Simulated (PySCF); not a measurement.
Compound: CH2BF3O3.
InChI=1S/CH2BF3O3/c3-1(4,5)8-2(6)7/h6-7H

Torsions of this conformer, `[OH:1][B:2]([OH:3])[O:4][C:5]([F:6])([F:7])[F:8]`: O1–B2–O4–C5 -10°, B2–O4–C5–F6 172°, H–O1–B2–O3 173°, H–O3–B2–O1 178°.

The closed-shell ground state was solved at several levels (PySCF, density fitting, gas phase, non-relativistic). One conformer (not necessarily the lowest) at the PBE0-D3(BJ)/def2-SVP geometry, without solvent, vibrations or thermal averaging.

```
           level  basis functions  HOMO (eV)  LUMO (eV)  gap (eV)  dipole (D)
 BHandHLYP/pcJ-1              236     -11.58       1.89     13.47        1.14
       PBE/pcJ-1              236      -8.05       0.20      8.25        1.07
    PBE0/cc-pVTZ              268      -9.83       0.99     10.82        0.96
     PBE0/STO-3G               42      -5.58       5.44     11.02        0.98
   PBE0/IGLO-III              300      -9.93       0.34     10.27        0.96
    B3LYP/6-31G*              116      -9.07       1.68     10.75        1.12
PBE0/aug-cc-pVDZ              202      -9.93      -0.34      9.59        0.94
```

**Question.** Estimate the row for LDA/pcJ-1, a basis of 236 functions; the other rows only guide the guess.

**Answer.** HOMO -8.29 eV, LUMO 0.00 eV, gap 8.29 eV, dipole 1.11 D.

**Question.** Over all these levels, which gives the widest orbital gap and which the narrowest?

**Answer.** BHandHLYP/pcJ-1 (global hybrid, 50 % exact exchange) has the widest, 13.47 eV, and PBE/pcJ-1 (GGA) the narrowest, 8.25 eV. The two share the basis. From the narrowest to the widest the HOMO moves by -3.53 eV and the LUMO by +1.69 eV.

**Question.** How much does the basis alone move the frontier levels among the 4 PBE0 rows?

**Answer.** The HOMO by 4.35 eV and the LUMO by 5.78 eV. By rising basis size (HOMO, LUMO in eV): STO-3G -5.58, 5.44; aug-cc-pVDZ -9.93, -0.34; cc-pVTZ -9.83, 0.99; IGLO-III -9.93, 0.34.

**Question.** How far do the dipole and the HOMO energy spread over the levels?

**Answer.** The dipole runs from 0.94 to 1.14 D (mean 1.03 D) and the HOMO from -11.58 to -5.58 eV.

Time and hardware: 8 timed runs behind this (inputs of 10 atoms) took 3.1 to 49 s of wall time each (median 27 s), on one thread of Arm Neoverse V1 or Arm Neoverse V2. Among them: PBE0/STO-3G NMR shielding, 3.1 s; LDA/pcJ-1 indirect spin-spin coupling, 18 s; B3LYP/6-31G* indirect spin-spin coupling, 25 s; PBE/pcJ-1 indirect spin-spin coupling, 29 s; PBE0/IGLO-III NMR shielding, 37 s; BHandHLYP/pcJ-1 indirect spin-spin coupling, 49 s. Each time covers all that its run computed. The hosts were shared with other jobs, which can slow a run.
